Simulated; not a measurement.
Someone proposes this structure and relaxes it. Trigermane (intended: SMILES [GeH3][GeH2][GeH3]), torsions set: Ge1-Ge2-Ge3-H9 = 60 deg, H4-Ge1-Ge2-Ge3 = 120 deg.

```xyz
11

Ge     1.6151     1.0659    -0.6272
Ge    -0.1297    -0.5517    -0.7394
Ge    -1.5189    -0.6831     1.1856
H      3.0019     0.5065    -0.7578
H      1.5103     2.1113    -1.7030
H      1.6280     1.8386     0.6620
H      0.4550    -1.9073    -1.0648
H     -0.9778    -0.2698    -1.9597
H     -2.2153     0.6129     1.4749
H     -0.7630    -1.0117     2.4432
H     -2.6058    -1.7116     1.0860
```
Charge 0, spin multiplicity 1.

### Question
What does the optimisation end at, by PBE0/def2-TZVP, restricted?

### Answer
After 6 energy evaluations the energy has fallen by 17.17 kJ/mol and the intended bonds are there. The end point (Cs): first-order saddle, 72i cm⁻¹. The set torsions now read 60, 120°. The lowest imaginary mode moves mainly H4, H5, H6. The symmetry of the start probably held the run here.
Displaced along the imaginary mode, the structure relaxes by a further 2.53 kJ/mol and now the bonds are those of the previous point (now against before: another conformation, Ge–Ge–Ge–H torsions 60/180° against 0/59/60/120/180°). The end point (C2v): minimum. The set torsions now read 60, 60°.

Final geometry:
Bond lengths (Å): Ge1–Ge2 2.425, Ge1–H4 1.538, Ge1–H5 1.538, Ge1–H6 1.538, Ge2–Ge3 2.425, Ge2–H7 1.541, Ge2–H8 1.541, Ge3–H9 1.538, Ge3–H10 1.538, Ge3–H11 1.538; angles (°): Ge2–Ge1–H4 110.1, Ge2–Ge1–H5 110.8, Ge2–Ge1–H6 110.1, H4–Ge1–H5 108.7, H4–Ge1–H6 108.5, H5–Ge1–H6 108.7, Ge1–Ge2–Ge3 111.6, Ge1–Ge2–H7 109.4, Ge1–Ge2–H8 109.4, Ge3–Ge2–H7 109.4, Ge3–Ge2–H8 109.4, H7–Ge2–H8 107.6, Ge2–Ge3–H9 110.1, Ge2–Ge3–H10 110.1, Ge2–Ge3–H11 110.8, H9–Ge3–H10 108.5, H9–Ge3–H11 108.7, H10–Ge3–H11 108.7.

Bonds are judged by distance (1.2 times the sum of covalent radii, 1.32 for bridging hydrogen, 1.5 where pieces are held stiffly; atoms across a flat four-ring of two O, N, S or halogen bridges, and doubly bridged s-block atoms, are not joined).
